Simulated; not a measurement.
Trial structure: [GeHCl3]+, multiplicity 2.

```xyz
5

Ge    -0.0018    -0.0193     0.0985
Cl    -0.1934     1.9591    -0.5515
Cl     1.8706    -0.8011    -0.4702
Cl    -1.5575    -1.1285    -0.7273
H     -0.1179    -0.0102     1.6505
```
Charge +1, spin multiplicity 2.

Level of theory: PBE/def2-TZVP, unrestricted.

After 7 energy evaluations the energy has fallen by 19.85 kJ/mol and the intended bonds are there, in a shape that is four-coordinate with largest angles of 115° and 115°. The end point (C3v): not proven a minimum (small imaginary modes left: 22i, 13i cm⁻¹).

Final geometry:
```xyz
5

Ge    -0.0162    -0.0069     0.2370
Cl    -0.1635     1.9654    -0.6462
Cl     1.8444    -0.7817    -0.5529
Cl    -1.5388    -1.1424    -0.8020
H     -0.1259    -0.0345     1.7641
```

No other multiplicity that converged ends lower. At the end point <S²> = 0.75. Bonds are judged by distance (1.2 times the sum of covalent radii, 1.32 for bridging hydrogen, 1.5 where pieces are held stiffly; atoms across a flat four-ring of two O, N, S or halogen bridges, and doubly bridged s-block atoms, are not joined).
